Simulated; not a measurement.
Values are calculated unless marked as measured or tabulated.
Isoelectronic series with 49 electrons, all held in the configuration [Kr] 4d10 4f3, which need not be the ground one along the series. Code: a radial shooting solver on a logarithmic mesh with Libxc functionals. Model: non-relativistic Kohn-Sham, BLYP, spin-polarised, spherical densities, point nucleus; open shells are filled with parallel spins first (spin-orbit coupling, left out, can overturn this in heavy ions). Total energies (hartree) and orbital eigenvalues (eV) (* marks an orbital that is empty in some or all of the ions):

| ion | E (hartree) | 5s up* | 4f down* | 4f up | 4d down | 4d up |
|---|---|---|---|---|---|---|
| Cm47+ | -26977.2412 | -1752.233 | -2398.914 | -2407.585 | -2717.628 | -2724.540 |
| Md52+ | -30189.4400 | -2083.707 | -2887.775 | -2897.189 | -3232.579 | -3239.959 |
| Sg57+ | -33584.5684 | -2442.564 | -3419.550 | -3429.702 | -3790.307 | -3798.152 |
| Rg62+ | -37162.6062 | -2828.770 | -3994.164 | -4005.052 | -4390.764 | -4399.071 |
| Lv67+ | -40923.5378 | -3242.302 | -4611.563 | -4623.182 | -5033.913 | -5042.680 |

Timing: 5 timed runs behind this took 0.21 to 0.23 s of wall time each (median 0.22 s), on one thread (processor not recorded).
